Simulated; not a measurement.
Cartesian coordinates in Å:
```
C -1.282 1.225 -0.455
C 0.008 0.550 -0.012
C -0.099 -0.964 -0.009
Sb 1.685 -2.029 0.608
H -2.111 0.961 0.208
H -1.185 2.313 -0.452
H -1.559 0.917 -1.468
H 0.828 0.857 -0.670
H 0.281 0.899 0.989
H -0.347 -1.343 -1.005
H -0.897 -1.300 0.661
H 1.954 -1.016 1.963
H 2.724 -1.070 -0.357
```

Total charge 0; spin multiplicity 1. Sb takes the def2 core potential.

(1) List the PBE/def2-TZVPP orbital energies in eV. (An estimate is asked.)

## Answers

(1) The program gave: Occupied: -269.08, -268.93, -268.61, -149.18, -102.09, -102.08, -101.94, -32.47, -32.45, -32.34, -32.34, -32.28, -19.50, -16.88, -14.53, -13.53, -11.41, -10.30, -9.50, -9.50, -8.32, -7.96, -7.88, -7.27, -5.88. Lowest empty: -0.92, -0.55, 0.33, 0.73, 1.49, 1.53, 1.99, 2.53.
